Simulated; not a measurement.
Species: the argon ion Ar4+. Configuration: [Ne] 3s2 3p2.

Method: scalar-relativistic Kohn-Sham, PBE, spin-polarised, spherical densities, finite nucleus; open shells are filled with parallel spins first; Fermi nuclear charge, rms radius 3.4274 fm; computed with a radial shooting solver on a logarithmic mesh with Libxc functionals.

Energy parts (eV):
total: -14257.876
kinetic: 14336.468
electron-nucleus: -33098.731
Hartree: 5291.522
exchange-correlation: -787.136

Orbitals (lengths in bohr, moments of r in powers of bohr):
orbital  occ.  eigenvalue (eV)   <1/r>      <r>
1s up       1        -3191.346   17.69  0.08573
1s down     1        -3190.792   17.70  0.08571
2s up       1        -365.0920   3.563   0.4129
2s down     1        -364.5665   3.563   0.4127
2p up       3        -298.4230   3.466   0.3749
2p down     3        -297.6881   3.465   0.3748
3s up       1         -83.1183   1.113    1.251
3s down     1         -79.4339   1.112    1.257
3p up       2         -66.9372   1.021    1.330
3p down     0         -63.3787   1.015    1.343
3d up       0         -43.6242  0.8220    1.482
3d down     0         -40.5296  0.8117    1.515
4s up       0         -31.5828  0.4912    2.800

The highest occupied level is 3p up at -66.937 eV. The spin density at the nucleus is -0.3740 e/bohr^3 (1s -0.4450, 2s 0.1433, 3s -0.0723). Spin moment in Bohr magnetons: 2. For comparison, the ionisation energy in NIST's Atomic Spectra Database is 74.8 eV (semi-empirical). In exact Kohn-Sham theory the highest level is minus the ionisation energy, but local and semilocal functionals leave it too shallow, through self-interaction and a potential that decays too fast; potentials with the right tail come closer. Summed over all electrons, <r^2> = 9.144 bohr^2, which gives a Langevin (diamagnetic) susceptibility term of -7.24 x 10^-6 cm^3/mol. The electron density at the nucleus is 4366 e/bohr^3 (large components only). The density falls to 0.001 e/bohr^3 at r = 2.78 bohr.

Cost: the calculation behind this needed 0.16 s on one thread (processor not recorded).
